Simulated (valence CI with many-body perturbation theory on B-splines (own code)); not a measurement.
## Questions on Pa²⁸⁺

Computed by relativistic CI+MBPT: three valence electrons over a frozen Dirac-Fock core [Kr] 4d10 4f14, radial functions for each j: 11 s, 11 p, 10 d, 8 f, 5 g, 2 h, with the one-electron correlation potential Σ1 (screened to all orders), the two-electron term Σ2, the three-electron term Σ3, Breit, model QED; selected single and double excitations, second order for the rest, scaled by the run's own slope (own B-spline code, finite nucleus).

The last digits are not significant, and no measured levels were compared; by estimate large intervals hold to a few tenths of a per cent, small ones and those within an open d or f shell to about a per cent. The list stops below the first excitations out of the core.

Levels are named by their leading jj configuration (3d3/2^4 stands for four electrons in 3d with j = 3/2), which in mixed levels can hold well under half, so a name can repeat and another be missing.

Rates and lifetimes use the calculated energies. Strong lines usually hold to 10 to 20 %, long lifetimes can be off by a factor of two.

Task: What is the ground level?

Result: (5s^2 5p1/2) J=1/2, composition 100 % 5s²5p ²P°, g = 0.662.

Task: Where does the other parity begin?

Result: At (5s 5p1/2^2) J=1/2, 521760 cm⁻¹.

Task: How well does LS coupling describe the low levels?

Result: Among the lowest 7 levels the leading LS term, summed over configurations, holds 77 % on average. For single configurations the figures are 77 % in LS and 98 % in jj coupling. Terms mix most in the J = 1/2 level at 521760 cm⁻¹, where the leading one holds 56 %.

Task: Name the longest-lived excited levels whose lifetime is computed, and their main decay.

Result: (5s^2 5p3/2) J=3/2 at 529770 cm⁻¹ lives 672 ns, mostly by M1 to (5s^2 5p1/2) J=1/2.

Task: Among levels below 1220600 cm⁻¹, which E1 lines absorb most strongly from the ground level?

Result: to (5s 5p1/2 5p3/2) J=3/2 at 9.236 nm, f = 0.686; to (5s 5p1/2 5p3/2) J=1/2 at 9.172 nm, f = 0.583; to (5s 5p1/2^2) J=1/2 at 19.17 nm, f = 0.123.

Task: What is the ionisation energy?

Result: 902.77 eV; NIST lists 920 ± 50 eV (theoretical).

A run of the calculation behind this needed 96 s on one thread of Arm Neoverse V2. The host was shared with other jobs.
